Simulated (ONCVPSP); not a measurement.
**nickel (Ni): ONCV pseudisation with BLYP, scalar-relativistic reference atom.**

```json
{"Element": "Ni (Z = 28)", "Generator": "ONCVPSP 4.0.1", "Type": "optimised norm-conserving Vanderbilt (ONCV)", "Functional": "BLYP", "Relativity": "scalar-relativistic", "Frozen core": "[Ne]", "Valence charge": "18", "Reference configuration": "3s2 3p6 3d8 4s1.75 4p0.25", "Partial waves": "3s+4s: rc 1.15 bohr, ncon 4, nbas 8, qcut 11 1/bohr, 2 projectors; 3p+4p: rc 1.50 bohr, ncon 4, nbas 7, qcut 9.4 1/bohr, 2 projectors; 3d: rc 0.75 bohr, ncon 3, nbas 7, qcut 11.3 1/bohr, local", "Local potential": "the d channel", "Core correction": "polynomial model core, fcfact 0.4"}
```

All-electron outer shells of the reference configuration (BLYP, scalar-relativistic, ld1.x):

```tsv
shell	level (eV)	outermost node (bohr)	outermost maximum (bohr)
2s	-982.47	0.07	0.21
2p	-845.55	–	0.16
3s	-111.31	0.30	0.64
3p	-71.73	0.27	0.65
3d	-9.31	–	0.63
4s	-5.96	0.92	2.21
4p	-1.45	1.00	3.14
```

Problem. Does the generator finish with these settings?

Solution. Yes, a potential is produced and its reference levels are reproduced.

Problem. What does a ghost test show?

Solution. No bound ghost flagged; no localised positive-energy state flagged.

Its largest configuration-test error is -0.5 meV (3s2 3p6 3d8 4s1 4p0). 1 of 4 tests not solved or not reliable.

The ONCVPSP run behind this took 3.3 s on one thread (processor not recorded).
